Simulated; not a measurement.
A nudged elastic band was laid between two geometries of C2H8BNS (13 atoms, charge 0, multiplicity 1).

Computed with RKS r2SCANh-D4/def2-SVP.

| Item | Value |
| --- | --- |
| movable images | 5 |
| climbing image | yes |
| spring | 5.0 eV/Å² |
| optimiser | quadratic models (default) |
| start path | IDPP |
| force threshold | 0.05 eV/Å |
| iteration limit | 60 |
| end points | relaxed |

Image 0:

```xyz
13
Properties=species:S:1:pos:R:3
B 0.548 1.070 0.763
C -0.176 -0.214 0.187
C -1.403 -0.154 -0.653
N 0.311 -1.412 0.431
S 1.419 1.504 -0.930
H 1.336 0.808 1.659
H -0.230 1.979 0.986
H -2.269 -0.208 0.028
H -1.456 0.802 -1.184
H -1.484 -0.981 -1.375
H 1.103 -1.501 1.060
H -0.025 -2.252 -0.029
H 2.346 0.524 -0.927
```

Image 6:

```xyz
13
Properties=species:S:1:pos:R:3
B 0.315 0.836 1.108
C -0.135 -0.293 0.093
C -1.335 -0.177 -0.780
N 0.572 -1.396 -0.021
S 1.117 1.959 -0.273
H 1.121 0.434 1.933
H -0.630 1.465 1.549
H -1.555 0.875 -0.988
H -1.245 -0.729 -1.728
H -2.189 -0.593 -0.220
H 1.354 -1.544 0.609
H 0.416 -2.084 -0.751
H 2.215 1.214 -0.516
```

Problem. Which bonds break or form, and what moves?

Solution. No bond is made or broken. The dihedral N4–C2–C3–H9 goes from -153 to -29°. The two ends are copies of one structure, up to a mirror image or an exchange of like atoms.

Problem. Give the energies along the band, and the barrier.

Solution. It converged. The highest image is number 3 of 0 to 6, 0.050 eV above the ends, which have the same energy within 2 meV. A vibrational analysis at the climbing image gives one clearly imaginary mode, 149i cm⁻¹: a first-order saddle point.

| image | path coordinate (Å) | energy (eV) | dihedral N4–C2–C3–H9 (°) |
| --- | --- | --- | --- |
| 0 | 0.00 | 0.000 | -153 |
| 1 | 0.67 | 0.010 | -133 |
| 2 | 1.34 | 0.033 | -111 |
| 3 | 2.00 | 0.050 | -87 |
| 4 | 2.57 | 0.035 | -66 |
| 5 | 3.13 | 0.009 | -47 |
| 6 | 3.69 | 0.000 | -29 |

Problem. What is the geometry of the highest image?

Solution. 
```xyz
13
Properties=species:S:1:pos:R:3
B 0.391 0.866 1.054
C -0.152 -0.310 0.140
C -1.333 -0.192 -0.766
N 0.498 -1.450 0.103
S 1.064 2.031 -0.354
H 1.267 0.473 1.814
H -0.522 1.472 1.586
H -2.033 0.557 -0.378
H -0.998 0.164 -1.750
H -1.851 -1.154 -0.898
H 1.303 -1.565 0.712
H 0.261 -2.210 -0.527
H 2.127 1.285 -0.721
```

Problem. What are the harmonic wavenumbers there?

Solution. 149i, 71, 184, 268, 362, 426, 505, 593, 651, 681, 726, 789, 876, 947, 996, 1017, 1036, 1041, 1158, 1337, 1373, 1441, 1463, 1511, 1659, 2447, 2529, 2704, 3064, 3164, 3196, 3538, 3670 cm⁻¹.

Run time: 110 s on 2 threads of Intel(R) Xeon(R) 6975P-C (Granite Rapids) (shared host), peak memory 0.32 GiB.
